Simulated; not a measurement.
Reactions of C$_{8}$H$_{18}$, SMILES `CCCCC(C)(C)C`.

Calculated with an electronic-structure code (gas phase, PBE0-D4/def2-TZVP geometries, no zero-point term in ΔE). CCSD(T)/CBS is the MP2 limit (def2-TZVPP, def2-QZVPP) plus CCSD(T) − MP2 in def2-TZVPP, frozen cores. This one scheme is used for every species, atoms too. Functionals use def2-TZVPP. B3LYP here is the variant with VWN-RPA as its local correlation; programs differ in this. No spin–orbit coupling; open shells (•) take unrestricted orbitals. Spin–orbit coupling would lower the free atoms: a little for C. Bonds to Ga are less sure, by a few kJ/mol each and by 10 to 20 or more in all where they break to atoms, as the def2 sets lack core-valence functions. Scalar relativity is left out up to krypton. One conformer a species, not always the lowest.

```csv
reaction,CCSD(T)/CBS(def2) (kJ/mol)
`CCCCC(C)(C)C` + H₂S → `CC(C)(C)CS` + propane,?
`CCCCC(C)(C)C` + `[NH2][Al]([OH])[OH]` → `C[NH][Al]([OH])[OH]` + `CCCC(C)(C)C`,47
`CCCCC(C)(C)C` → `CCCC(C)(C)C` + `[CH2]` (triplet),436
`CCCCC(C)(C)C` → `CCC(C)CC(C)C`,5
`CCCCC(C)(C)C` → 8 C• + 18 H•,10383
`CCCCC(C)(C)C` → `CCCCC(C)C` + `[CH2]` (triplet),443
`CCCCC(C)(C)C` + `[OH][Ga]([F])[Cl]` → `CC(C)(C)[O][Ga]([F])[Cl]` + `CCCC`,?
`CCCCC(C)(C)C` + CH₄ → `CCCC(C)(C)C` + ethane,10
`CCCCC(C)(C)C` + H₂ → `CC(C)(C)C` + propane,?
`CCCCC(C)(C)C` + `C#CCCC` → `CCCC#CCCCC` + `CC(C)C`,-14
```

(1) Fill in the missing values. (Best estimate.)

Largest T1 diagnostic: 0.014, for `[OH][Ga]([F])[Cl]`.

Results:

(1) The program gave: `CCCCC(C)(C)C` + H₂S → `CC(C)(C)CS` + propane: +6.4 kJ/mol; `CCCCC(C)(C)C` + `[OH][Ga]([F])[Cl]` → `CC(C)(C)[O][Ga]([F])[Cl]` + `CCCC`: +21.5 kJ/mol; `CCCCC(C)(C)C` + H₂ → `CC(C)(C)C` + propane: -61.8 kJ/mol.

Wall times of runs on species here (2 to 26 atoms): PBE0-D4/def2-TZVPP single point (20 runs), 0.05 to 15 s each on 2 to 6 threads, plus one NVIDIA H100 GPU for 8 of the runs; PBE0-D4/def2-TZVP vibrational analysis (11 runs), 0.15 s to 3.1 min each on 2 to 4 threads. They ran on various AMD EPYC, Arm Neoverse and Intel Xeon processors (where recorded). Some hosts and some GPUs were shared, so the times are rough. The program was a development build.
